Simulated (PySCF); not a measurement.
Gas-phase XPS of `C=[C](C)[Ge@@H]([CH3])[F]`, computed

C4H9FGe.
Numbering: `[CH2:1]=[C:2]([CH3:3])[Ge@@H:4]([CH3:5])[F:6]`

Method: delta-SCF UKS SCAN, pcX-2 on the ionised atom, pcseg-1 elsewhere, spin-free X2C (PySCF). Binding energies are ΔSCF values: E(core-ionised, relaxed orbitals) − E(ground state) at a fixed geometry, referred to the vacuum level.

**Question.** What binding energy does each computed site have?

**Answer.** 
| atom(s) | bonded to | level | binding energy (eV) | above the level's lowest (eV) | count |
| --- | --- | --- | --- | --- | --- |
| C1 | C (double bond) and 2 H | C 1s | 290.07 | 0.00 | 1 |
| C2 | C (double bond), C and Ge | C 1s | 290.29 | +0.22 | 1 |
| C3 | C and 3 H | C 1s | 291.00 | +0.93 | 1 |
| C5 | 3 H and Ge | C 1s | 290.46 | +0.39 | 1 |
| F6 | Ge | F 1s | 690.76 | 0.00 | 1 |

Lowest listed C 1s: C1, bonded to C (double bond) and 2 H. Highest, 0.93 eV above it: C3, bonded to C and 3 H. The widest gap between neighbouring values is 0.54 eV, between 290.46 and 291.00 eV.

**Question.** Give the binding energy of F 1s of F6 in hartree and in kJ/mol.

**Answer.** 690.76 eV = 25.3850 Eh = 66648 kJ/mol.

**Question.** Which effective nuclear charge Zeff reproduces each element's mean 1s value in the hydrogen-like formula E = 13.606 eV × Zeff²?

**Answer.** C (Z = 6): mean 290.5 eV, Zeff = 4.62, Z − Zeff = 1.38; F (Z = 9): mean 690.8 eV, Zeff = 7.13, Z − Zeff = 1.87. Means run over the listed sites, weighted by atom count.

No level of germanium is listed. One conformer (not necessarily the lowest) at the PBE0-D3(BJ)/def2-SVP geometry, without solvent, vibrations or thermal averaging.

Conformer computed: `[CH2:1]=[C:2]([CH3:3])[Ge@@H:4]([CH3:5])[F:6]`: C1–C2–Ge4–C5 -115°.

Timing: the PySCF run behind this (15 atoms in its input) needed 41 s on one thread of Arm Neoverse V2, with a peak memory of 0.69 GiB. The host was shared with other jobs.
